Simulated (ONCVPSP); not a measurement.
PBE ONCV dataset for holmium (Ho), fully relativistic all-electron reference.

ONCVPSP 4.0.1 input, shortened (lines: element, Z, core and valence counts, functional; n l f; lmax; l rc ep ncon nbas qcut; lloc lpopt rc5 dvloc0; l nproj debl; icmod fcfact rcfact), PBE, fully relativistic:

```
  Ho 67.00    9    4        4      upf
    1    0    2.00
    2    0    2.00
    2    1    6.00
    3    0    2.00
    3    1    6.00
    3    2   10.00
    4    0    2.00
    4    1    6.00
    4    2   10.00
    4    3   11.00
    5    0    2.00
    5    1    6.00
    6    0    1.00
    3
    0    2.20    0.00    4    9    6.60
    1    0.50    0.00    4    8   13.90
    2    1.95    0.10    4    9    4.70
    3    0.70    0.00    3    7   17.70
    4    5    0.40    3.00
    0    2    1.40
    1    2    1.60
    2    1    3.10
    3    1    2.60
    0    0.00    0.00
```

Open shells are filled in proportion to 2j + 1.

All-electron outer shells of the reference configuration (PBE, scalar-relativistic, ld1.x):

```tsv
shell	level (eV)	outermost node (bohr)	outermost maximum (bohr)
5s	-56.95	0.61	1.14
5p	-32.43	0.66	1.29
4f	-9.65	–	0.53
6s	-8.95	1.54	3.18
```

(1) Does the generator finish with these settings?

## Answers

(1) No. ONCVPSP 4.0.1 stopped with "oncvpsp_r: lschvkbb convergence ERROR, n= 2 l= 1": the bound-state solver with the separable projectors failed. The 5p radius of 0.50 bohr lies inside the outermost node of the all-electron wave at 0.66 bohr.

Time and hardware: the ONCVPSP run behind this lasted 4.5 s of wall time on one thread (processor not recorded).
